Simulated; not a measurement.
Task: Coherent X-ray form factor from a spherical all-electron density. Method: scalar-relativistic Kohn-Sham, BLYP, spin-polarised, spherical densities, finite nucleus; Fermi nuclear charge, rms radius of each element as measured or else 0.836 A^(1/3) + 0.57 fm; computed with a radial shooting solver on a logarithmic mesh with Libxc functionals.

sin(theta)/lambda (1/angstrom)  f0 (electrons)
0.05                                    84.644
0.1                                     81.164
0.15                                    76.738
0.2                                     72.264
0.25                                    68.112
0.3                                     64.327
0.4                                     57.606
0.5                                     51.732
0.6                                     46.620
0.8                                     38.481
1                                       32.331
1.25                                    26.274
1.5                                     21.630
2                                       16.060

The species is in the configuration that NIST lists as its ground one. Which atom or ion scatters so?

Result: Neutral radon, [Xe] 4f14 5d(up 5, down 5) 6s2 6p6. Extrapolating in s^2 from the first two rows gives f0(0) = 85.8, near the electron count 86; among species with that count, the fall with angle is slower the higher Z, and the table is that of Z = 86; from so few rows the species is fixed only to a neighbour or two.

Cost: the calculation behind this took 0.33 s on one thread (processor not recorded).
